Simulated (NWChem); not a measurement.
```tsv
	SMILES	formula	geometry optimised at
A	[OH][Sn]([OH])([F])[Cl]	SnH2O2ClF	PBE-D3(BJ)/def2-SVP
B	C[S][Be][I]	CH3BeIS	PBE0/def2-SVP
C	[SnH3][CH3]	CH6Sn	PBE0/def2-SVP
D	C[O][InH][NH2]	CH6InNO	PBE0/def2-SVP
```

Q: Rank by dipole moment, lowest first, as NWChem gives it at Hartree-Fock/STO-3G, non-relativistic. Flexible species stand in one conformer each, which need not be the lowest.

A: C (0.03 D), B (1.65 D), D (1.99 D), A (3.10 D)
